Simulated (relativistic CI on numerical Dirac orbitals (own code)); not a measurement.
Lr96+: computed level list

Method of calculation: Dirac-Coulomb-Breit CI, orbitals from a KLI potential per configuration, model QED, unscaled Slater integrals (own radial code, finite nucleus).

Configuration list (outside the closed core 1s2): 2s²2p³, 2s2p⁴, 2p⁵, 2s²2p²3s, 2s²2p²3p, 2s²2p²3d, 2p⁴3s, 2p⁴3p, 2p⁴3d, 2s2p³3s, 2s2p³3p, 2s²2p²4s, 2s2p³3d, 2s²2p²4p, 2s²2p²4d, 2s²2p²4f. Levels of other configurations are missing.

The lowest level is 2s²2p³ ²P°3/2, with 50 % of that term; Hund's rules for 2s²2p³ give ⁴S° with J = 3/2, of which the calculation keeps J, while another term leads.

```tsv
No.	Configuration	Term	J	E (10³ cm⁻¹)	%	Next component (%)	Lifetime (s)	jj configuration (%)
1	2s²2p³	²P°	3/2	0	50	28 ²D°		2p3/2 (100)
2	2s²2p³	⁴S°	3/2	56730	56	44 ²D°	3.52e-13	2p1/2 2p3/2^2 (100)
3	2s²2p³	²D°	5/2	56865	100		1.84e-12	2p1/2 2p3/2^2 (100)
4	2s²2p³	²P°	1/2	57651	100		6.62e-13	2p1/2 2p3/2^2 (100)
5	2s2p⁴	⁴P	5/2	61594	68	32 ²D	9.39e-15	2s 2p3/2^2 (100)
6	2s2p⁴	²S	1/2	63020	66	23 ⁴P	2.85e-15	2s 2p3/2^2 (100)
7	2s2p⁴	²P	3/2	63039	54	34 ²D	1.47e-15	2s 2p3/2^2 (100)
8	2s²2p³	²P°	3/2	114699	50	28 ²D°	1.23e-13	2p3/2^3 (99)
9	2s2p⁴	⁴P	3/2	118825	87	9 ²D	2.94e-15	2s 2p1/2 2p3/2^3 (100)
10	2s2p⁴	²D	5/2	119154	68	32 ⁴P	2.97e-15	2s 2p1/2 2p3/2^3 (100)
11	2s2p⁴	²D	3/2	120192	58	41 ²P	1.25e-15	2s 2p1/2 2p3/2^3 (100)
12	2s2p⁴	²P	1/2	120193	66	34 ⁴P	1.23e-15	2s 2p1/2 2p3/2^3 (100)
13	2p⁵	²P°	3/2	125572	99		9.93e-16	2p3/2^3 (99)
14	2s²2p²3s	⁴P	1/2	133478	45	33 ²S	7.23e-16	2p1/2^2 3s (100)
15	2s²2p²3p	²P°	1/2	134946	48	37 ⁴D°	4.80e-14	2p1/2^2 3p1/2 (100)
16	2s²2p²3p	²P°	3/2	151811	36	19 ⁴D°	1.53e-14	2p1/2^2 3p3/2 (100)
17	2s²2p²3d	²D	3/2	152842	44	31 ⁴F	9.59e-16	2p1/2^2 3d3/2 (100)
18	2s²2p²3d	²D	5/2	156555	38	17 ⁴D	1.70e-16	2p1/2^2 3d5/2 (100)
19	2s2p⁴	⁴P	1/2	177471	43	34 ²S	1.45e-15	2s 2p3/2^4 (100)
20	2p⁵	²P°	1/2	182846	100		7.37e-16	2p1/2 2p3/2^4 (100)
21	2s²2p²3s	⁴P	3/2	190541	88	9 ²P	1.23e-15	2p1/2 2p3/2 3s (100)
22	2s²2p²3s	²D	5/2	190655	66	34 ⁴P	1.09e-15	2p1/2 2p3/2 3s (100)
23	2s²2p²3s	²P	1/2	190669	67	33 ⁴P	5.45e-16	2p1/2 2p3/2 3s (100)
24	2s²2p²3s	²D	3/2	190763	64	35 ²P	5.71e-16	2p1/2 2p3/2 3s (100)
25	2s²2p²3p	⁴P°	1/2	191956	50	28 ⁴D°	6.69e-14	2p1/2 2p3/2 3p1/2 (100)
26	2s²2p²3p	⁴D°	3/2	191988	53	24 ²D°	6.05e-14	2p1/2 2p3/2 3p1/2 (100)
27	2s²2p²3p	²F°	5/2	192050	51	30 ²D°	5.32e-14	2p1/2 2p3/2 3p1/2 (100)
28	2s²2p²3p	²P°	3/2	192814	43	24 ²D°	3.06e-14	2p1/2 2p3/2 3p1/2 (99)
29	2s2p³3s	⁴P°	5/2	194920	50	23 ⁶S°	1.43e-15	2s 2p3/2 3s (100)
30	2s2p³3s	²P°	3/2	195340	35	23 ⁴S°	6.08e-16	2s 2p3/2 3s (99)
31	2s2p³3s	²P°	1/2	196207	44	29 ⁴D°	4.74e-16	2s 2p3/2 3s (100)
32	2s2p³3s	²P°	3/2	196383	41	22 ⁴S°	9.00e-16	2s 2p3/2 3s (100)
33	2s2p³3p	²D	5/2	196481	27	21 ⁴P	4.06e-16	2s 2p3/2 3p1/2 (100)
34	2s2p³3p	⁴P	3/2	196519	30	19 ⁶P	1.02e-15	2s 2p3/2 3p1/2 (100)
35	2s2p³3p	²P	1/2	197613	31	25 ⁴P	2.81e-16	2s 2p3/2 3p1/2 (85)
36	2s2p³3p	²D	3/2	197667	36	20 ⁴F	5.04e-16	2s 2p3/2 3p1/2 (100)
37	2s²2p²4s	⁴P	1/2	197951	38	28 ²S	3.17e-15	2p1/2^2 4s (85)
38	2s²2p²4p	²P°	1/2	198501	48	37 ⁴D°	1.93e-15	2p1/2^2 4p1/2 (100)
39	2s²2p²4p	²P°	3/2	205431	37	19 ⁴D°	5.49e-15	2p1/2^2 4p3/2 (100)
40	2s²2p²4d	²D	3/2	205821	44	31 ⁴F	1.20e-15	2p1/2^2 4d3/2 (100)
41	2s²2p²4d	²D	5/2	207402	38	17 ⁴D	4.34e-16	2p1/2^2 4d5/2 (100)
42	2s²2p²4f	²F°	5/2	207571	43	29 ⁴G°	7.72e-16	2p1/2^2 4f5/2 (100)
43	2s²2p²4f	²F°	7/2	208279	38	17 ²G°	7.95e-16	2p1/2^2 4f7/2 (100)
44	2s²2p²3p	⁴D°	5/2	208742	50	36 ⁴P°	1.48e-14	2p1/2 2p3/2 3p3/2 (100)
45	2s²2p²3p	²P°	1/2	208778	38	29 ⁴P°	1.44e-14	2p1/2 2p3/2 3p3/2 (100)
46	2s²2p²3p	²D°	3/2	208808	52	31 ²P°	1.39e-14	2p1/2 2p3/2 3p3/2 (100)
47	2s²2p²3p	²F°	7/2	208824	66	34 ⁴D°	1.34e-14	2p1/2 2p3/2 3p3/2 (100)
48	2s²2p²3p	⁴S°	3/2	209167	36	29 ²D°	1.52e-14	2p1/2 2p3/2 3p3/2 (100)
49	2s²2p²3p	²D°	5/2	209216	68	14 ²F°	1.39e-14	2p1/2 2p3/2 3p3/2 (100)
50	2s²2p²3p	²P°	1/2	209559	88	8 ⁴D°	1.12e-14	2p1/2 2p3/2 3p3/2 (100)
51	2s²2p²3d	⁴F	5/2	209959	49	41 ²F	1.35e-15	2p1/2 2p3/2 3d3/2 (100)
52	2s²2p²3d	⁴F	3/2	209982	43	26 ²P	4.03e-16	2p1/2 2p3/2 3d3/2 (100)
53	2s²2p²3d	²G	7/2	210078	58	25 ²F	3.17e-15	2p1/2 2p3/2 3d3/2 (100)
54	2s²2p²3d	⁴D	1/2	210095	75	16 ²P	6.23e-16	2p1/2 2p3/2 3d3/2 (100)
55	2s²2p²3d	²D	5/2	210241	39	30 ²F	1.10e-16	2p1/2 2p3/2 3d3/2 (100)
56	2s²2p²3d	²D	3/2	210284	48	24 ²P	1.18e-16	2p1/2 2p3/2 3d3/2 (100)
57	2s²2p²3d	²P	1/2	210425	40	28 ⁴P	1.15e-16	2p1/2 2p3/2 3d3/2 (100)
58	2s2p³3p	⁴D	7/2	213094	47	22 ⁶P	1.61e-14	2s 2p3/2 3p3/2 (92)
59	2s2p³3p	²P	3/2	213275	32	28 ⁴P	1.02e-15	2s 2p3/2 3p3/2 (97)
60	2s2p³3p	⁴P	5/2	213500	37	28 ²D	7.94e-16	2s 2p3/2 3p3/2 (94)
61	2s²2p²3d	⁴D	7/2	213552	43	36 ⁴F	7.94e-15	2p1/2 2p3/2 3d5/2 (92)
62	2s2p³3p	²P	1/2	213601	42	25 ⁴P	6.61e-16	2s 2p3/2 3p3/2 (100)
63	2s²2p²3d	²G	9/2	213623	66	34 ⁴F	4.72e-13	2p1/2 2p3/2 3d5/2 (100)
64	2s²2p²3d	²P	3/2	213713	45	21 ⁴P	2.37e-16	2p1/2 2p3/2 3d5/2 (97)
65	2s²2p²3d	²F	5/2	213723	43	24 ²D	2.11e-16	2p1/2 2p3/2 3d5/2 (100)
66	2s²2p²3d	²D	5/2	213883	41	35 ⁴P	1.18e-16	2p1/2 2p3/2 3d5/2 (92)
67	2s²2p²3d	²F	7/2	213930	72	14 ⁴F	1.06e-16	2p1/2 2p3/2 3d5/2 (100)
68	2s²2p²3d	²D	3/2	214081	58	25 ²P	1.56e-16	2p1/2 2p3/2 3d5/2 (99)
69	2s²2p²3d	²P	1/2	214098	52	38 ²S	1.58e-16	2p1/2 2p3/2 3d5/2 (96)
70	2s2p³3d	⁴D°	5/2	214350	29	18 ⁴F°	1.33e-15	2s 2p3/2 3d3/2 (100)
```

Energies count from the lowest computed level; ° marks odd parity; lifetimes are radiative, by E1, M1, E2, M2 decay to levels of this space only. Filled j subshells are mostly left out of the jj labels.

The mean weight of the leading LS term, summed over parents, in these 70 levels is 53 %, and that of the leading jj configuration (from the same eigenvectors) 99 %, so jj coupling describes them better and the LS labels are nominal.

At this charge energies of transitions that change n are usually good to better than 1 %, and those within a shell (Δn = 0) to a few per cent.

LS names give the leading component of a level, which can be under half, so a name can repeat, a term be missing and a line seem to break the LS rules.

Cost: the run behind this took 0.67 s of wall time on one thread (processor not recorded).
